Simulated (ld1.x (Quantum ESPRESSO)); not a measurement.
Transferability test, TM semilocal potential for U (Z = 92)

U (Z = 92), norm-conserving Troullier–Martins (semilocal form), made with ld1.x (Quantum ESPRESSO) 7.5 (BLYP, scalar-relativistic). Core [Xe] 4f14 5d10, reference 5f3 6s2 6p6 6d2 7s1 7p0. Waves: 6p (bound): rc 2.20 bohr; 6d (bound): rc 2.50 bohr; 5f (bound): rc 1.70 bohr; 6s (bound): rc 1.65 bohr. Local part: the s channel. Core correction: a·sin(br)/r model core inside 1.25 bohr.

Occupied shells without a wave of their own: 7s. They enter only through the test configuration that unscreens the potential, and ld1.x also counts them in the model core charge.

Energies are relative to the spin-unpolarised reference configuration 5f3 6s2 6p6 6d2 7s1 7p0; without spin polarisation the order of configurations can differ from experiment. Not all tests gave a result: 2 of 7 tests not solved or not reliable. Left out of the table: 5f3 6s2 6p6 6d0 7s2 7p1 (solver errors, printed error -1332 eV); 5f3 6s2 6p6 6d1 7s1 7p1 (pseudo-atom not self-consistent, printed error -1054 eV). The frozen-core shift is the all-electron ΔE with the core orbitals held at their reference shape minus the fully relaxed ΔE.

ld1.x takes every shell without a wave as core, so the model core holds the 7s electrons as well and exchange and correlation see them twice. This cancels in the reference configuration, but the file is broken for other ones, and its errors say nothing about a proper core correction.

```csv
valence configuration,charge,ΔE all-electron (eV),error AE − PS (meV),frozen-core shift (meV)
5f3 6s2 6p6 6d1 7s2 7p0,0,-2.008,+86,-1.9
5f3 6s2 6p6 6d1 7s1 7p0,+1,4.616,-37,+1.9
5f3 6s2 6p6 6d1 7s0 7p0,+2,16.725,-316,+7.8
5f4 6s2 6p6 6d1 7s0 7p0,+1,6.088,-232,+80
5f3 6s1 6p6 6d1 7s2 7p0,+1,50.626,+124,+51
```

These tests converged, but a pseudo level misses the all-electron one widely, so the file describes the atom poorly there or has found another state: 5f4 6s2 6p6 6d1 7s0 7p0: empty 7s by 5.4 eV. A variational frozen-core shift is positive and of second order in the change. This column holds negative values, so the frozen-core run of ld1.x carries numerical noise or an error of first order here, and the column gives no more than the rough size of the effect.

Time and hardware: the run behind this needed 9.4 s (wall time) on one thread (processor not recorded).
